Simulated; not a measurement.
Reactions of BrH5Si2, SMILES `[SiH3][SiH2]Br`.

Isolated molecules relaxed with PBE0-D4/def2-TZVP; ΔE leaves out vibrations. CBS: MP2 limit from def2 TZ/QZ plus the TZ coupled-cluster correction, frozen cores. This one scheme is used for every species. DFT in def2-TZVPP. B3LYP here is the variant with VWN-RPA as its local correlation; programs differ in this. For Br outer-core shells are correlated without core-valence functions, which leaves a few kJ/mol of doubt a bond. Scalar relativity is left out up to krypton. Each species was taken in one conformer, which may not be the lowest. Close contacts that the SMILES don't draw, and that count in the energies: Br···B 2.28 Å in `BC(F)Br`.

```json
{"reaction": "`[SiH3][SiH2]Br` + `N=CF` → `F/C=N/[SiH3]` + `[SiH3]Br`", "B3LYP-D4 (kJ/mol)": "-45", "B2PLYP (kJ/mol)": "-51", "HF/CBS(def2) (kJ/mol)": "-64"}
{"reaction": "`[SiH3][SiH2]Br` + `C=[N][AlH2]` → `C=[N][AlH][SiH2]Br` + SiH₄", "B3LYP-D4 (kJ/mol)": "-10", "B2PLYP (kJ/mol)": "-9", "HF/CBS(def2) (kJ/mol)": "-7"}
{"reaction": "`[SiH3][SiH2]Br` + `OC1=CN1` → `Br[SiH2]C1=CN1` + `O[SiH3]`", "B3LYP-D4 (kJ/mol)": "-163", "B2PLYP (kJ/mol)": "-173", "HF/CBS(def2) (kJ/mol)": "-187"}
{"reaction": "`[SiH3][SiH2]Br` + `O[SiH2]S` → `[SiH3][SiH2]O[SiH2]S` + HBr", "B3LYP-D4 (kJ/mol)": "-11", "B2PLYP (kJ/mol)": "-4", "HF/CBS(def2) (kJ/mol)": "-10"}
{"reaction": "`[SiH3][SiH2]Br` + `FC1O[SiH2]1` → `FC1([SiH3])O[SiH2]1` + `[SiH3]Br`", "B3LYP-D4 (kJ/mol)": "14", "B2PLYP (kJ/mol)": "13", "HF/CBS(def2) (kJ/mol)": "14"}
{"reaction": "`[SiH3][SiH2]Br` + `CC#CC[SiH3]` → `[SiH3]C[SiH2]Br` + `CC#C[SiH3]`", "B3LYP-D4 (kJ/mol)": "-69", "B2PLYP (kJ/mol)": "-75", "HF/CBS(def2) (kJ/mol)": "-79"}
{"reaction": "`[SiH3][SiH2]Br` + `B[C@@H](F)[C@H](O)F` → `OC(F)[SiH2][SiH3]` + `BC(F)Br`", "B3LYP-D4 (kJ/mol)": "123", "B2PLYP (kJ/mol)": "128", "HF/CBS(def2) (kJ/mol)": "177"}
```

Question: Give the CCSD(T)/CBS values in the same order. (An estimate is asked.)

Answer: the program gave: -44, -10, -178, -4, 14, -77, 132 kJ/mol.

Largest T1 diagnostic: 0.015, for `FC1([SiH3])O[SiH2]1`.

Wall-clock times of runs on species here (2 to 13 atoms): PBE0-D4/def2-TZVPP single point (21 runs), 0.45 to 6 s each; B3LYP-D4/def2-TZVPP single point (21 runs), 0.55 to 9.5 s each; PBE0-D4/def2-TZVP relaxation (21 runs), 2 to 79 s each; PBE0-D4/def2-TZVP vibrational analysis (16 runs), 3.5 s to 3.6 min each; CCSD(T)/def2-TZVPP single point (21 runs), 0.89 s to 16 min each. They ran on 2 to 4 threads of various AMD EPYC and Arm Neoverse processors (where recorded). Some hosts were shared, and the program was a development build.
